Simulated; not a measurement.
CH₃₀Si₂₁, an alloyed nanocrystal cut from the lattice of silicon (1 C, side), relaxed as a singlet with RKS PBE-D4/def2-SVP, starting from the GFN2-xTB geometry. Force threshold 0.03 eV/Å.

Single mean-field runs in def2-SVP are fitted with def2-universal-jkfit.

Start:

```xyz
52

C     0.344    3.447    1.219
Si   -3.084    1.376   -2.479
Si    3.121    2.930    3.251
Si    3.150    2.407   -0.534
Si    0.011    0.349   -0.368
Si    3.032   -0.713    1.822
Si    0.003   -0.135   -4.193
Si   -3.253   -2.136   -3.991
Si   -0.235   -3.120   -1.892
Si    0.016    0.824    3.541
Si   -0.231   -2.660    2.035
Si   -3.291   -1.618   -0.214
Si    2.255    3.655    1.214
Si   -0.753    1.208   -2.439
Si   -0.524    1.749    1.453
Si   -4.012   -0.756   -2.261
Si    2.374    0.741    3.569
Si    2.379    0.228   -0.246
Si   -0.961   -1.841   -0.064
Si    2.100   -2.839    2.063
Si   -0.917   -2.269   -3.960
Si   -0.985   -1.268    3.754
H    -0.046    4.120    1.985
H    -0.021    3.854    0.274
H    -3.532    2.261   -1.396
H    -3.569    2.056   -3.689
H     2.785    3.798    4.389
H     4.589    3.015    3.195
H     2.813    2.923   -1.869
H     4.616    2.520   -0.488
H     4.507   -0.799    1.857
H    -0.295    0.445   -5.510
H     1.470   -0.181   -4.168
H    -3.734   -1.653   -5.293
H    -3.855   -3.473   -3.894
H     1.232   -3.154   -1.809
H    -0.619   -4.529   -1.737
H    -0.432    1.705    4.641
H    -0.819   -4.006    2.201
H    -3.685   -0.731    0.890
H    -3.959   -2.884    0.110
H     2.457    5.110    1.026
H    -0.163    2.560   -2.553
H    -1.968    2.063    1.364
H    -5.486   -0.670   -2.311
H     2.848    0.171    4.846
H     2.823   -0.672   -1.330
H     2.545   -3.739    0.991
H     2.587   -3.506    3.280
H    -0.461   -3.134   -5.067
H    -2.451   -1.181    3.715
H    -0.720   -1.848    5.078
```

```
step   energy (eV)  largest force component (eV/Å)  SCF passes
   1  -166825.2829                           0.785          20
   2  -166825.8884                           0.351          20
   3  -166826.0109                           0.071          20
   4  -166826.0203                           0.015          20
   5  -166826.0231                           0.038          20
   6  -166826.0235                           0.021          14
```

Force components are those of the run's own axes.

End:

Cartesian coordinates in Å:
```
C 0.189 3.503 1.141
Si -2.999 1.457 -2.398
Si 3.059 2.867 3.141
Si 3.100 2.358 -0.591
Si 0.022 0.324 -0.321
Si 3.050 -0.736 1.739
Si 0.102 -0.070 -4.120
Si -3.176 -2.074 -3.905
Si -0.164 -3.147 -1.812
Si -0.022 0.827 3.467
Si -0.244 -2.704 2.002
Si -3.280 -1.594 -0.095
Si 2.094 3.628 1.125
Si -0.653 1.288 -2.357
Si -0.613 1.792 1.401
Si -3.943 -0.687 -2.162
Si 2.325 0.660 3.492
Si 2.362 0.142 -0.331
Si -0.940 -1.796 -0.053
Si 2.105 -2.874 2.031
Si -0.825 -2.221 -3.872
Si -1.006 -1.294 3.725
H -0.189 4.183 1.937
H -0.187 3.906 0.174
H -3.461 2.348 -1.272
H -3.452 2.074 -3.699
H 2.625 3.728 4.303
H 4.562 2.948 3.026
H 2.715 2.867 -1.958
H 4.598 2.465 -0.451
H 4.559 -0.826 1.781
H -0.311 0.510 -5.451
H 1.608 -0.151 -4.087
H -3.634 -1.515 -5.230
H -3.767 -3.454 -3.749
H 1.340 -3.234 -1.730
H -0.723 -4.543 -1.672
H -0.446 1.737 4.599
H -0.861 -4.076 2.149
H -3.712 -0.688 1.032
H -3.918 -2.945 0.116
H 2.479 5.077 0.934
H -0.046 2.670 -2.465
H -2.116 1.938 1.342
H -5.450 -0.586 -2.229
H 2.811 0.095 4.806
H 2.817 -0.761 -1.454
H 2.553 -3.800 0.926
H 2.558 -3.459 3.347
H -0.367 -3.106 -5.009
H -2.511 -1.196 3.668
H -0.623 -1.858 5.072
```

By distances, no bond broke or formed. The bond that changes most is Si5–Si19, from 2.42 to 2.34 Å (atoms count from 1).

The force fell under the threshold at step 4, but the optimiser went on and released 0.003 eV more. No frequencies were taken in this run, so the end may be a saddle point.

Run time 42 s (2 threads of AMD EPYC 7R13 on a shared host and a share (18 GiB) of an NVIDIA H100 80GB HBM3), peak host memory 1.1 GiB.
